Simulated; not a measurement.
The numbers below are computed, except where a source is named.
Species: Se28+. Configuration: [He] 2s2 2p2. Level of theory: Dirac Kohn-Sham, LDA (Slater exchange, Perdew-Wang correlation), spin-unpolarised, spherical densities, finite nucleus; open shells fill j = l - 1/2 first; Fermi nuclear charge, rms radius 4.14 fm (a radial shooting solver on a logarithmic mesh with Libxc functionals).

Radial electron density D(r) = 4 pi r^2 rho(r):

```
   r/bohr * D(r) (the largest magnitude, 40.5, reaches the edge; | marks zero)
 0.003154 |   *
 0.003528 |    *
 0.003914 |     *
 0.004378 |       *
 0.004858 |        *
 0.005434 |          *
 0.006029 |            *
 0.006744 |              *
 0.007543 |                *
  0.00837 |                   *
 0.009362 |                      *
  0.01039 |                          *
  0.01162 |                             *
  0.01289 |                                 *
  0.01442 |                                     *
  0.01613 |                                         *
   0.0179 |                                             *
  0.02002 |                                                *
  0.02221 |                                                   *
  0.02484 |                                                     *
  0.02757 |                                                      *
  0.03083 |                                                      *
  0.03449 |                                                    *
  0.03827 |                                                  *
   0.0428 |                                              *
   0.0475 |                                          *
  0.05312 |                                     *
  0.05895 |                                 *
  0.06593 |                             *
  0.07375 |                           *
  0.08183 |                          *
  0.09153 |                          *
   0.1016 |                           *
   0.1136 |                             *
    0.126 |                               *
    0.141 |                               *
   0.1577 |                              *
    0.175 |                            *
   0.1957 |                        *
   0.2172 |                   *
   0.2429 |             *
   0.2695 |         *
   0.3015 |     *
   0.3372 |  *
   0.3741 |*
   0.4185 |*
   0.4643 *
   0.5194 *
   0.5763 *
   0.6446 *
    0.721 *
```

D(r) has 2 maxima, at r = 0.0287, 0.141 bohr, and minima at 0.0845 bohr, inside which lie 2.27 electrons.

Time and hardware: the calculation behind this took 0.06 s of wall time on one thread (processor not recorded).
